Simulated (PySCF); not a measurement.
PySCF 2.14.0 with density-fitted response routines calculation with shieldings: GIAO PBE0/pcSseg-1 and geometry from GFN2-xTB; one computed conformer, rapidly exchanging positions averaged, no solvent, non-relativistic.

References, each an isolated molecule treated in the same way: 1H (31.72 ppm) and 13C (186.93 ppm) against TMS. Shifts are as computed. Against solution values, carbons near 30 ppm lie about +3 ppm off and those near 130 ppm about +5 ppm. Of 1309 compounds with measured shifts, 239 miss one by over three times the rms of a fit or turn the order of signals round; such compounds aren't used in these exercises. OH and NH positions are gas-phase values without hydrogen bonding to other molecules.

Q: Order these molecules by the shift of their most deshielded carbon, lowest δ first.
A. [H]/N=C\[SiH2]c1ccncc1
B. C=C(F)C[SiH2]C
C. C=N[C@@H](C)[Si@H](F)C#CC
D. C/C=C(/[SiH3])CF

A: D (143.5 ppm, fully substituted alkene carbon), C (153.8 ppm, C=N carbon), B (176.9 ppm, fully substituted alkene carbon), A (190.3 ppm, C=N carbon).

Q: Order these molecules by the shift of their most deshielded carbon-bound hydrogen, lowest δ first.
A. C/C=C(/[SiH3])CF
B. [H]/N=C\[SiH2]c1ccncc1
C. C=C(F)C[SiH2]C
D. C=N[C@@H](C)[Si@H](F)C#CC

A: C (4.61 ppm, hydrogen on a terminal =CH2 carbon), A (6.14 ppm, hydrogen on an alkene CH), D (7.81 ppm, hydrogen on a C=N carbon), B (9.68 ppm, hydrogen on a C=N carbon).

Q: How many 13C and 1H signals does each give (equivalence by symmetry and fast rotation, but not about amide C–N or C=N bonds)? `[H]/N=C\[SiH2]c1ccncc1`, `C=C(F)C[SiH2]C`, `C/C=C(/[SiH3])CF`, `C=N[C@@H](C)[Si@H](F)C#CC`

A: [H]/N=C\[SiH2]c1ccncc1: 4 C, 5 H; C=C(F)C[SiH2]C: 4 C, 5 H; C/C=C(/[SiH3])CF: 4 C, 4 H; C=N[C@@H](C)[Si@H](F)C#CC: 6 C, 6 H.

Run times: 4 timed runs behind this (PBE0/pcSseg-1 NMR shielding; inputs of 15 to 19 atoms) took 15 to 76 s of wall time each, on one thread of various Arm Neoverse processors. The hosts were shared, so the times are rough.
